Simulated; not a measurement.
Reactions of FH$_{4}$OPSi, SMILES `F[SiH2]OP`.

Calculated with an electronic-structure code (gas phase, PBE0-D4/def2-TZVP geometries, no zero-point term in ΔE). CCSD(T)/CBS is the MP2 limit (def2-TZVPP, def2-QZVPP) plus CCSD(T) − MP2 in def2-TZVPP, frozen cores. This one scheme is used for every species. For Se outer-core shells are correlated without core-valence functions, which leaves a few kJ/mol of doubt a bond. Scalar relativity is left out up to krypton. Each species was taken in one conformer, which may not be the lowest.

(1) Order these by ΔE at CCSD(T)/CBS, lowest first. (Best estimate.)
A. `F[SiH2]OP` + `C[SiH2]C(N)=O` → `NC(=O)[SiH2]F` + `C[SiH2]OP`
B. `F[SiH2]OP` + `NCS` → `NCSP` + `O[SiH2]F`
C. `F[SiH2]OP` + H₂O → `O[SiH2]OP` + H–F
D. `F[SiH2]OP` + CH₄ → `C[SiH2]OP` + H–F
E. `F[SiH2]OP` + H₂Se → `P[SeH]` + `O[SiH2]F`

Largest T1 diagnostic: 0.015, for `NC(=O)[SiH2]F`.

Results:

(1) B (-42.4 kJ/mol), E (-32.3 kJ/mol), A (+15.9 kJ/mol), C (+43.2 kJ/mol), D (+151.4 kJ/mol).

Wall times of runs on species here: PBE0-D4/def2-TZVP vibrational analysis (12 runs), 0.8 s to 3.3 min each. They ran on 2 to 4 threads of various AMD EPYC, Arm Neoverse and Intel Xeon processors (where recorded). Some shared hosts; development build.
